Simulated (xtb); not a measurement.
xtb input (GFN2-xTB):

```bash
xtb mol.xyz --gfn 2 --sp --chrg 0 --uhf 1
```
mol.xyz:
```
15

C      0.16178819    -1.87525880    -0.05852127
C     -0.21534942    -0.41806819     0.06031113
O      0.91652720     0.35908963     0.49211768
C      1.09603052     0.45913576     1.82892132
O     -0.61171915     0.04502995    -1.18134996
C     -1.13382350     1.36658107    -1.17340311
H      0.52676811    -2.24298699     0.90010943
H     -0.70484544    -2.46202726    -0.36265254
H      0.94745962    -1.98451222    -0.80579130
H     -1.01406457    -0.26238026     0.80353237
H      0.23162271     0.35739404     2.47616562
H      1.94847681     1.05541843     2.11439816
H     -1.97892539     1.44697164    -0.47949958
H     -1.47847164     1.57248715    -2.18434533
H     -0.36835912     2.09233991    -0.89190716
```

End of the output:

```
 q only:       -1.455      -1.940       2.866       0.697      -1.537      -1.410
  q+dip:       -0.110      -1.163       2.049      -1.155      -1.081      -1.939
   full:       -0.803      -1.587       2.702      -0.561      -1.186      -1.899
Note: The following floating-point exceptions are signalling: IEEE_UNDERFLOW_FLAG IEEE_DENORMAL
normal termination of xtb

           -------------------------------------------------
          | TOTAL ENERGY              -21.194908792888 Eh   |
          | GRADIENT NORM               0.025708154295 Eh/α |
          | HOMO-LUMO GAP               8.225114341921 eV   |
           -------------------------------------------------

------------------------------------------------------------------------
------------------------------------------------------------------------
 total:
 SCF:
```
